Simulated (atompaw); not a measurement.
# cobalt: PAW (atompaw) pseudisation with LDA (PW92), scalar-relativistic reference atom.

cobalt, PAW, made with atompaw 4.2.0.5 (LDA (PW92), scalar-relativistic). Core [Ar], reference 3d7 4s2 4p0. Waves: 4s (bound): rc 3.00 bohr; 4s channel at 2.4 Ry: rc 3.00 bohr; 4p (bound, empty): rc 3.00 bohr; 4p channel at 1 Ry: rc 3.00 bohr; 3d (bound): rc 1.50 bohr; 3d channel at 1.7 Ry: rc 1.50 bohr. Local part: troulliermartins scheme with l = 3 at 0 Ry, radius 2.90 bohr. Core correction: smooth core density matched at 2.60 bohr. Augmentation charge: besselshape compensation charge, radius 2.70 bohr; PAW radius 3.00 bohr; waves and projectors: custom rrkj gramschmidtortho.

All-electron outer shells of the reference configuration (LDA (PW92), scalar-relativistic, ld1.x):

```tsv
shell	level (eV)	outermost node (bohr)	outermost maximum (bohr)
3s	-101.87	0.31	0.67
3p	-65.52	0.28	0.68
3d	-8.46	–	0.66
4s	-5.67	0.96	2.29
4p	-1.39	1.05	3.21
```

Q: Does the generator finish with these settings?

A: Yes, a potential is produced.

Q: Estimate the cutoffs (Ry, on a coarse ladder) from which the occupation-weighted sum of valence levels, in a spherical-Bessel basis at the reference potential, stays within 10 and 1 mRy of its value at 400 Ry.

A: 50 Ry and 80 Ry.

Q: What does a ghost test show?

A: No extra level below or beside the all-electron valence levels (s, p, d, f tested).

Q: Is the overlap operator S = 1 + Σ q|β⟩⟨β| positive definite (Bessel basis up to 400 Ry)?

A: Yes: its lowest eigenvalue is 0.25 (d channel).

Q: Which valence shell sets the plane-wave cutoff?

A: 3d: its level needs 50 Ry to come within 1 mRy, against 6 Ry for 4s.

Timing: the atompaw run behind this took 7.8 s of wall time on one thread (processor not recorded).
